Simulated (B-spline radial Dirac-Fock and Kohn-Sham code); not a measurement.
# Magnetic form factor of the 5d shell of Ds³³⁺

System: Ds³³⁺, configuration [Xe] 4f14 5d9 (predicted ground configuration).

Calculated with a radial atomic solver, using configuration-average Dirac-Fock orbitals. ⟨j_K⟩ is the integral of the 5d radial density with the spherical Bessel function j_K(4πsr), s = sin θ/λ.

```csv
s (Å⁻¹),⟨j0⟩,⟨j2⟩,⟨j4⟩
0,1.0000,0.0000,0.0000
0.05,0.9936,0.0025,0.0000
0.1,0.9747,0.0101,0.0000
0.15,0.9438,0.0222,0.0002
0.2,0.9020,0.0385,0.0005
0.25,0.8504,0.0581,0.0013
0.3,0.7907,0.0803,0.0025
0.35,0.7246,0.1039,0.0045
0.4,0.6540,0.1282,0.0073
0.45,0.5807,0.1520,0.0111
0.5,0.5066,0.1745,0.0160
0.6,0.3630,0.2121,0.0290
0.7,0.2350,0.2361,0.0459
0.8,0.1306,0.2439,0.0656
0.9,0.0535,0.2357,0.0860
1,0.0037,0.2141,0.1050
1.1,-0.0219,0.1827,0.1205
1.2,-0.0284,0.1461,0.1309
1.4,-0.0066,0.0735,0.1338
1.6,0.0285,0.0202,0.1150
```

Radial moments of the shell: ⟨r²⟩ = 0.3470, ⟨r⁴⟩ = 0.1674, ⟨r⁶⟩ = 0.1024 in powers of bohr.
